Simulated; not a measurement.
Relaxation of CH₇GeOSbSi (12 atoms, charge 0, multiplicity 1), to a largest force component of 0.015 eV/Å in at most 40 steps.

All numbers below come from RKS BLYP/def2-SVP.

```xyz
12
Properties=species:S:1:pos:R:3
O -0.186 -0.141 2.999
C -0.004 0.154 1.817
Sb 1.147 1.881 1.327
Ge -0.624 -0.989 0.441
Si -0.127 -0.335 -1.716
H 0.051 2.400 0.089
H 2.196 0.968 0.212
H -0.115 -2.415 0.668
H -2.239 -1.016 0.601
H 1.336 -0.318 -1.819
H -0.715 -1.269 -2.648
H -0.643 1.026 -1.938
```

Question: Where does it end, and by what steps?

Answer: The run ended unconverged. The force dipped under the threshold on the way, but the program's further checks kept it going. After 39 steps the energy has fallen by 0.807 eV; H7 moved furthest, 1.94 Å.

```json
{"step": "0", "energy less start (eV)": "0.0000", "largest force component (eV/Å)": "2.677", "accepted": "yes"}
{"step": "2", "energy less start (eV)": "-0.6447", "largest force component (eV/Å)": "1.681", "accepted": "yes"}
{"step": "4", "energy less start (eV)": "-0.7218", "largest force component (eV/Å)": "0.076", "accepted": "yes"}
{"step": "6", "energy less start (eV)": "-0.7243", "largest force component (eV/Å)": "0.013", "accepted": "yes"}
{"step": "8", "energy less start (eV)": "-0.7250", "largest force component (eV/Å)": "0.294", "accepted": "yes"}
{"step": "10", "energy less start (eV)": "-0.7291", "largest force component (eV/Å)": "0.247", "accepted": "yes"}
{"step": "12", "energy less start (eV)": "-0.7323", "largest force component (eV/Å)": "0.149", "accepted": "yes"}
{"step": "14", "energy less start (eV)": "-0.7415", "largest force component (eV/Å)": "0.594", "accepted": "yes"}
{"step": "16", "energy less start (eV)": "-0.7578", "largest force component (eV/Å)": "0.087", "accepted": "yes"}
{"step": "18", "energy less start (eV)": "-0.7634", "largest force component (eV/Å)": "0.065", "accepted": "yes"}
{"step": "20", "energy less start (eV)": "-0.7700", "largest force component (eV/Å)": "0.607", "accepted": "yes"}
{"step": "22", "energy less start (eV)": "-0.7798", "largest force component (eV/Å)": "0.105", "accepted": "yes"}
{"step": "24", "energy less start (eV)": "-0.7863", "largest force component (eV/Å)": "0.300", "accepted": "yes"}
{"step": "26", "energy less start (eV)": "-0.7920", "largest force component (eV/Å)": "0.139", "accepted": "yes"}
{"step": "28", "energy less start (eV)": "-0.7963", "largest force component (eV/Å)": "0.297", "accepted": "yes"}
{"step": "30", "energy less start (eV)": "-0.8006", "largest force component (eV/Å)": "0.019", "accepted": "yes"}
{"step": "32", "energy less start (eV)": "-0.8027", "largest force component (eV/Å)": "0.074", "accepted": "yes"}
{"step": "34", "energy less start (eV)": "-0.8054", "largest force component (eV/Å)": "0.056", "accepted": "yes"}
{"step": "36", "energy less start (eV)": "-0.8062", "largest force component (eV/Å)": "0.103", "accepted": "yes"}
{"step": "38", "energy less start (eV)": "-0.8069", "largest force component (eV/Å)": "0.032", "accepted": "yes"}
{"step": "39", "energy less start (eV)": "-0.8071", "largest force component (eV/Å)": "0.016", "accepted": "yes"}
```

```xyz
12
Properties=species:S:1:pos:R:3
O 1.421 -0.702 2.107
C 0.553 -0.043 1.596
Sb 0.404 2.265 2.065
Ge -0.845 -0.907 0.336
Si -0.113 -0.816 -1.972
H -0.261 2.584 0.485
H 2.021 2.455 1.450
H -1.052 -2.380 0.803
H -2.177 -0.116 0.526
H 1.178 -1.568 -2.115
H -1.149 -1.439 -2.864
H 0.096 0.612 -2.384
```

Time of the run: 4.6 min on 2 threads of Arm Neoverse N1, with other jobs on the host, peak memory 0.2 GiB.
